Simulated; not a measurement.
`[AlH2][CH]1N[SiH2]1` + H–F → `[F][AlH2]` + `C1N[SiH2]1` at 400 K and 1 bar (ligand exchange at the Al–C bond).

Isolated molecules relaxed with PBE0-D4/def2-TZVP; ΔE leaves out vibrations. CCSD(T)/CBS is the MP2 limit (def2-TZVPP, def2-QZVPP) plus CCSD(T) − MP2 in def2-TZVPP, frozen cores. This one scheme is used for every species.

```json
{"species": "`[AlH2][CH]1N[SiH2]1`", "CCSD(T)/CBS energy (Eh)": "-627.40035", "H − E (kJ/mol)": "193.3", "S (J/(mol·K))": "361.4"}
{"species": "H–F", "CCSD(T)/CBS energy (Eh)": "-100.39570", "H − E (kJ/mol)": "36.5", "S (J/(mol·K))": "182.2"}
{"species": "`[F][AlH2]`", "CCSD(T)/CBS energy (Eh)": "-343.06661", "H − E (kJ/mol)": "56.6", "S (J/(mol·K))": "256.1"}
{"species": "`C1N[SiH2]1`", "CCSD(T)/CBS energy (Eh)": "-384.79623", "H − E (kJ/mol)": "175.1", "S (J/(mol·K))": "290.7"}
```

H − E and S are ideal-gas, rigid-rotor, harmonic terms from PBE0-D4/def2-TZVP, for one conformer and one mirror image of each species. 1 Eh = 2625.50 kJ/mol, R = 8.31446 J/(mol·K).

**Question.** By hand: ΔE, ΔH, ΔS and ΔG.

**Answer.** ΔE = (-343.06661) + (-384.79623) − (-627.40035) − (-100.39570) = -0.06679 Eh = -175.4 kJ/mol. Δ(H − E) = 56.6 + 175.1 − 193.3 − 36.5 = 1.9, so ΔH = -173.5 kJ/mol. ΔS = 256.1 + 290.7 − 361.4 − 182.2 = 3.2 J/(mol·K). ΔG = -173.5 − 400 × (3.2)/1000 = -174.8 kJ/mol.

**Question.** By hand: the equilibrium constant, and the temperature at which ΔG would vanish if ΔH and ΔS stayed fixed.

**Answer.** log₁₀ K = −ΔG/(RT ln 10) = 22.8. ΔH and −TΔS have one sign here, so there is no such temperature. One of them is within its doubt of zero, so this could turn.

The number of gas molecules stays the same, so ΔS is small and ΔH decides. A doubt of 5 kJ/mol in ΔE shifts log₁₀ K by 0.7 here. Other conformers and mirror images would add mixing entropy, several J/(mol·K) or more a flexible species. These are equilibria of isolated gas molecules and say nothing of rates. Largest T1 diagnostic: 0.013 (customary marks: 0.02 for closed shells, 0.045 for open ones).

Wall-clock times of runs on species here (2 to 10 atoms): PBE0-D4/def2-TZVPP single point (4 runs), 0.15 to 3.9 s each on 2 to 4 threads; CCSD(T)/def2-QZVPP single point (2 runs), 0.75 to 4.2 s each on 2 to 4 threads; PBE0-D4/def2-TZVP relaxation (4 runs), 0.76 to 48 s each on 2 to 4 threads; CCSD(T)/def2-TZVPP single point (4 runs), 0.25 to 89 s each on 2 to 4 threads; MP2/def2-QZVPP single point (2 runs), 14 to 26 s each on 2 threads; PBE0-D4/def2-TZVP vibrational analysis (4 runs), 1.2 s to 2.9 min each on 2 to 4 threads. They ran on Arm Neoverse V1 or Arm Neoverse V2 (where recorded). Some hosts were shared with other jobs. The program was a development build.
